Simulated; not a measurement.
Numerical settings for the curium ion Cm3+, [Rn] 5f7. Calculated with a radial shooting solver on a logarithmic mesh with Libxc functionals: Dirac Kohn-Sham, BLYP, spin-unpolarised, spherical densities, finite nucleus; open shells fill j = l - 1/2 first; Fermi nuclear charge, rms radius 5.8153 fm. The defaults (mesh step 0.008 in ln r, mesh end at 40 bohr or more with all orbitals vanishing there, Anderson mixing 0.5 over 9 steps, residual threshold near 1e-9 with the energy settled to 1e-9 hartree or 1e-11 of itself, here a cap of 91 iterations) give E = -31339.451 hartree and 5f7/2 at -29.310 eV in 15 iterations. Run on one thread of a shared host, so times are rough (Arm Neoverse N1): 0.26 s of CPU time, 0.26 s wall, 15 iterations on 2259 mesh points. Changes against that run (0 stands for a change within the tolerance of the run):

| setting | iterations | converged | E (mhartree) | e(5f7/2) (meV) | CPU (s) |
|---|---|---|---|---|---|
| mesh step in ln r 0.2 | 4 | no | diverged | - | 0.01 |
| mesh step in ln r 0.05 | 15 | yes | +0.56 | -0.0987 | 0.07 |
| mesh step in ln r 0.003 | 16 | yes | 0 | 0 | 0.67 |
| mesh end (bohr) 1 | 14 | level above zero | +3.62e+05 | +4.87e+05 | 0.33 |
| mesh end (bohr) 5 | 15 | yes | +3.5 | +113 | 0.24 |
| residual threshold 0.1 | 9 | yes | +0.00354 | -31.3 | 0.19 |
| residual threshold 0.01 | 9 | yes | +0.00354 | -31.3 | 0.19 |
| mixing 0.05 | 25 | yes | 0 | 0 | 0.38 |
| linear mixing, mixing 0.05 | 91 | no | +0.0777 | -117 | 1.2 |
| linear mixing, mixing 0.8 | 91 | no | +1.44 | -408 | 1.6 |
| mixing history 3 | 18 | yes | 0 | 0 | 0.28 |
| iteration cap 8 | 8 | no | +0.00354 | -31.3 | 0.15 |

Settled on a wrong energy, with an occupied level pushed above zero by the early mesh end: mesh end (bohr) 1 (+362 hartree). Apart from these: settings that end as converged yet miss the energy by more than 1 mhartree: mesh end (bohr) 5 (+0.0035 hartree). A mesh that ends early acts as a hard wall.
